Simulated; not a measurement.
`OC(F)=[Se]` + `BCO` → `BCOC(F)=[Se]` + H₂O  (substitution at a C–O bond)

Calculated with an electronic-structure code (gas phase, PBE0-D4/def2-TZVP geometries, no zero-point term in ΔE). CBS: MP2 limit from def2 TZ/QZ plus the TZ coupled-cluster correction, frozen cores. This one scheme is used for every species. Functionals use def2-TZVPP. For Se outer-core shells are correlated without core-valence functions, which leaves a few kJ/mol of doubt a bond. Scalar relativity is left out up to krypton. One conformer a species, not always the lowest. Close contacts that the SMILES don't draw, and that count in the energies: O···B 1.68 Å in `BCO`.

`OC(F)=[Se]`:

```xyz
5

O     0.493    0.504   -0.779
C    -0.280    0.096    0.198
F    -1.171    1.022    0.431
Se   -0.187   -1.429    1.088
H     1.146   -0.192   -0.938
```

`BCO`:

Cartesian coordinates in Å:
```
B -0.048 0.373 -0.813
C 0.152 0.323 0.724
O 0.291 -1.015 0.063
H 0.874 0.629 -1.527
H -1.165 0.315 -1.245
H -0.678 0.329 1.425
H 1.102 0.553 1.194
H -0.528 -1.507 0.180
```

`BCOC(F)=[Se]`:

Cartesian coordinates in Å:
```
B 0.640 1.468 -0.958
C 0.100 0.504 0.124
O -0.130 -0.822 -0.377
C -0.577 -1.729 0.440
F -0.710 -2.848 -0.237
Se -0.974 -1.618 2.163
H 0.854 2.592 -0.617
H 0.839 1.120 -2.080
H 0.791 0.447 0.978
H -0.832 0.885 0.563
```

H₂O:

Cartesian coordinates in Å:
```
O 0.088 -0.374 -0.061
H 0.141 0.111 0.765
H -0.229 0.263 -0.704
```

| level | ΔE (kJ/mol) |
| --- | --- |
| PBE | -4.2 |
| r2SCAN | -11.5 |
| PBE0 | -10.9 |
| HF/def2-QZVPP | -43.5 |

Task: What does CCSD(T)/CBS give? (An estimate is asked.)

Result: the program gave: -26.3 kJ/mol. The listed levels differ from it by 22.1, 14.8, 15.4, -17.2 kJ/mol.

Largest T1 diagnostic among the species: 0.016.

The D4 term adds −6.6 kJ/mol with B3LYP and −3.9 kJ/mol with PBE0; it sums over pairs of atoms, weighted by their polarisabilities, and B3LYP, whose exchange is more repulsive, gets the larger term. From PBE to PBE0 (25 % exact exchange), in def2-TZVPP and without D4, ΔE moves by −6.7 kJ/mol.

B3LYP here is the variant with VWN-RPA as its local correlation; programs differ in this.

CCSD(T)/CBS has its own doubt, a few kJ/mol and more with outer-core shells, so smaller differences from it don't rank the levels.

Wall times of runs on species here (3 to 10 atoms): CCSD(T)/def2-QZVPP single point, 1.4 s on 2 threads; PBE0-D4/def2-TZVPP single point (4 runs), 0.2 to 5.5 s each on 2 to 4 threads; MP2/def2-QZVPP single point (3 runs), 10 to 38 s each on 2 to 4 threads; PBE0-D4/def2-TZVP relaxation (4 runs), 0.8 s to 1.9 min each on 2 to 4 threads; CCSD(T)/def2-TZVPP single point (4 runs), 0.3 s to 7.7 min each on 2 to 4 threads; PBE0-D4/def2-TZVP vibrational analysis (3 runs), 0.8 to 70 s each on 2 threads. They ran on Arm Neoverse V1 or Arm Neoverse V2 (where recorded). Some hosts were shared with other jobs. The program was a development build.
